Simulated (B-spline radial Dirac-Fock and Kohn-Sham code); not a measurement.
## Kohn-Sham estimates against Dirac-Fock for the levels of Es³⁺

System: einsteinium as Es³⁺ in the configuration [Rn] 5f10.

The density-functional columns are spherical, spin-unpolarised Dirac-Kohn-Sham results without Breit or QED terms: −ε is minus the orbital energy of the initial state and ΔSCF the difference of two total energies. The reference in the last column comes from Dirac-Fock energy differences between relaxed states, corrected for Breit and QED terms. All numbers are from a radial B-spline solver, in eV; a selection of levels is shown. For the 1s level of heavy atoms much of the gap between ΔSCF and the reference is the Breit and QED part, -956.0 eV here; for other levels the error of the functional can be larger.

```
     level    PBE −ε  PBE ΔSCF    LDA −ε  LDA ΔSCF  Dirac-Fock
    K (1s)  138617.0  139494.2  138518.2  139391.6    138429.7
   L1 (2s)   26662.7   26832.1   26645.8   26815.6     26829.5
L2 (2p1/2)   25815.7   26041.5   25806.9   26032.8     25901.7
L3 (2p3/2)   20266.8   20432.2   20263.8   20429.4     20420.2
   M1 (3s)    6906.4    6957.2    6901.9    6952.8      7026.3
M2 (3p1/2)    6510.5    6566.3    6508.5    6564.4      6604.3
M3 (3p3/2)    5207.6    5253.6    5207.1    5253.2      5307.0
M4 (3d3/2)    4582.3    4638.5    4582.6    4638.8      4656.7
M5 (3d5/2)    4330.0    4383.1    4330.3    4383.5      4408.3
   N1 (4s)    1853.6    1875.8    1851.6    1873.8      1926.3
N2 (4p1/2)    1669.3    1691.7    1668.4    1690.8      1731.1
N3 (4p3/2)    1317.2    1337.0    1316.5    1336.3      1377.6
N4 (4d3/2)    1025.4    1045.5    1025.3    1045.5      1070.7
N5 (4d5/2)     962.5     982.0     962.5     982.0      1007.6
N6 (4f5/2)     578.0     598.7     578.5     599.3       601.8
N7 (4f7/2)     560.6     581.0     561.2     581.6       584.9
   O1 (5s)     446.5     458.0     446.9     458.3       476.3
O2 (5p1/2)     370.7     381.9     371.3     382.5       394.7
O3 (5p3/2)     280.3     290.7     280.3     290.6       305.6
O4 (5d3/2)     169.1     178.9     169.3     179.1       184.0
O5 (5d5/2)     155.7     165.2     155.8     165.3       170.6
 O6,7 (5f)     33.56     41.59     33.83     41.86       38.55
   P1 (6s)     86.40     93.90     86.79     94.30       96.40
P2 (6p1/2)     63.53     70.60     63.95     71.04       69.49
P3 (6p3/2)     48.78     55.15     49.10     55.49       53.94
```

Q: Order the estimates of the K (1s) level by their distance from the Dirac-Fock value, nearest first.
A. PBE −ε
B. LDA −ε
C. LDA ΔSCF
D. PBE ΔSCF

A: B (88.5 eV), A (187.4 eV), C (961.9 eV), D (1064.6 eV).

An eigenvalue near the reference for a deep level is a cancellation of errors: it lacks relaxation, carries self-interaction and omits Breit and QED terms.

Values without a named source are computed, but for edge energies of neutral atoms, which are taken from tables.
